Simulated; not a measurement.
The numbers below are computed, except where a source is named.
I4+, configuration [Kr] 4d10 5s2 6s1 (not the ground configuration).

Code: a radial shooting solver on a logarithmic mesh with Libxc functionals. Model: scalar-relativistic Kohn-Sham, exchange-only LDA, spin-polarised, spherical densities, finite nucleus; open shells are filled with parallel spins first (spin-orbit coupling, left out, can overturn this in heavy ions); Fermi nuclear charge, rms radius 4.75 fm.

Energy parts (hartree):
| part | energy |
|---|---|
| total | -7101.05154 |
| kinetic | 7455.33480 |
| electron-nucleus | -17106.60152 |
| Hartree | 2718.85465 |
| exchange | -168.63948 |

Orbitals (lengths in bohr, moments of r in powers of bohr; r(max) is where P^2 peaks):
\begin{tabular}{lrrr}
orbital & occ. & eigenvalue (hartree) & r(max) \\ \hline
1s up & 1 & -1212.516 & 0.01756 \\
1s down & 1 & -1212.515 & 0.01756 \\
2s up & 1 & -188.8855 & 0.09922 \\
2s down & 1 & -188.8851 & 0.09922 \\
2p up & 3 & -169.8210 & 0.07950 \\
2p down & 3 & -169.8205 & 0.07950 \\
3s up & 1 & -39.52950 & 0.2860 \\
3s down & 1 & -39.52878 & 0.2860 \\
3p up & 3 & -33.34928 & 0.2796 \\
3p down & 3 & -33.34854 & 0.2796 \\
3d up & 5 & -24.06258 & 0.2315 \\
3d down & 5 & -24.06190 & 0.2315 \\
4s up & 1 & -8.39148 & 0.6799 \\
4s down & 1 & -8.38989 & 0.6799 \\
4p up & 3 & -6.44790 & 0.7142 \\
4p down & 3 & -6.44605 & 0.7142 \\
4d up & 5 & -3.60653 & 0.7764 \\
4d down & 5 & -3.60381 & 0.7763 \\
5s up & 1 & -2.21281 & 1.614 \\
5s down & 1 & -2.20076 & 1.612 \\
6s up & 1 & -0.98182 & 3.474 \\
6s down & 0 & -0.89633 & 3.411 \\
\end{tabular}

The highest occupied level is 6s up at -26.717 eV. The spin density at the nucleus is 26.19 e/bohr^3 (1s 0.10, 2s 0.02, 3s -0.01, 4s -0.07, 5s -1.31, 6s 27.46).

Cost: the calculation behind this needed 0.2 s (wall time) on one thread (processor not recorded).
